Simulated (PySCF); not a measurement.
`N#C[C@H]1C[C@H](F)CCO1`, C6H8FNO

Molfile (atoms numbered from 1):
```
C6H8FNO
     RDKit          3D

 17 17  0  0  0  0  0  0  0  0999 V2000
    2.3841   -1.4105   -1.3279 N   0  0  0  0  0  0  0  0  0  0  0  0
    1.8598   -0.9647   -0.4157 C   0  0  0  0  0  0  0  0  0  0  0  0
    1.1639   -0.3985    0.7341 C   0  0  1  0  0  0  0  0  0  0  0  0
    0.7581    1.0541    0.4233 C   0  0  0  0  0  0  0  0  0  0  0  0
   -0.3391    1.0466   -0.6375 C   0  0  2  0  0  0  0  0  0  0  0  0
   -0.7828    2.3387   -0.8419 F   0  0  0  0  0  0  0  0  0  0  0  0
   -1.4983    0.1701   -0.1751 C   0  0  0  0  0  0  0  0  0  0  0  0
   -0.9636   -1.2266    0.1429 C   0  0  0  0  0  0  0  0  0  0  0  0
    0.0574   -1.1869    1.1187 O   0  0  0  0  0  0  0  0  0  0  0  0
    1.8501   -0.4251    1.5907 H   0  0  0  0  0  0  0  0  0  0  0  0
    0.3667    1.5164    1.3316 H   0  0  0  0  0  0  0  0  0  0  0  0
    1.6223    1.6244    0.0798 H   0  0  0  0  0  0  0  0  0  0  0  0
    0.0530    0.7051   -1.6057 H   0  0  0  0  0  0  0  0  0  0  0  0
   -2.2653    0.1122   -0.9469 H   0  0  0  0  0  0  0  0  0  0  0  0
   -1.9362    0.6115    0.7225 H   0  0  0  0  0  0  0  0  0  0  0  0
   -1.7459   -1.8534    0.5737 H   0  0  0  0  0  0  0  0  0  0  0  0
   -0.5913   -1.7015   -0.7766 H   0  0  0  0  0  0  0  0  0  0  0  0
  1  2  3  0
  2  3  1  0
  3  4  1  0
  4  5  1  0
  5  6  1  0
  5  7  1  0
  7  8  1  0
  8  9  1  0
  9  3  1  0
  3 10  1  1
  4 11  1  0
  4 12  1  0
  5 13  1  6
  7 14  1  0
  7 15  1  0
  8 16  1  0
  8 17  1  0
M  END
```

Computed, not measured: TDDFT B3LYP/def2-SVPD circular dichroism and optical rotation, one conformer, gas phase (PySCF). Geometry: GFN2-xTB.

Problem. What are the CIP labels of the stereocentres?

Solution. C3 R, C5 R.

Problem. Which excitations and rotatory strengths does the calculation give?

Solution. Rotatory strengths R in 10⁻⁴⁰ esu² cm², velocity form and length form (origin at the centre of mass); f in length form.
```csv
state,E (eV),λ (nm),f,R (velocity),R (length),main
1,6.81,182,0.004,-3.1,-2.4,HOMO→LUMO 0.98
2,7.37,168,0.003,+7.0,+7.2,"HOMO→LUMO+1 0.51, HOMO−1→LUMO 0.32"
3,7.42,167,0.004,+0.2,-0.1,"HOMO→LUMO+1 0.41, HOMO−1→LUMO 0.39"
4,7.67,162,0.008,+12.6,+12.8,HOMO→LUMO+2 0.93
5,7.93,156,0.002,-2.3,-2.2,"HOMO−1→LUMO+1 0.32, HOMO−3→LUMO 0.25"
6,8.07,154,0.003,-4.5,-4.5,HOMO−2→LUMO 0.71
7,8.18,152,0.012,-6.8,-6.4,HOMO→LUMO+3 0.94
8,8.21,151,0.0003,-0.5,-0.5,"HOMO−3→LUMO+1 0.19, HOMO−4→LUMO+1 0.10"
```

For state 3 the two forms differ in sign, so the sign of R isn't settled.

Among the states computed, the strongest CD band (largest |R|) is state 4. The largest dissymmetry factor in size, g = 4R/(D+G), with D and G the electric and magnetic dipole strengths, is +0.027 for state 2 (velocity form, f = 0.003), among bands with |R| over 0.5. The mirror image has the same energies and oscillator strengths and all R with the opposite sign.

Cost: a run of the PySCF calculation behind this (17 atoms in its input) needed 77 s (wall time) on one thread of Arm Neoverse V2, with a peak memory of 1 GiB. The host was shared, so the time is rough.
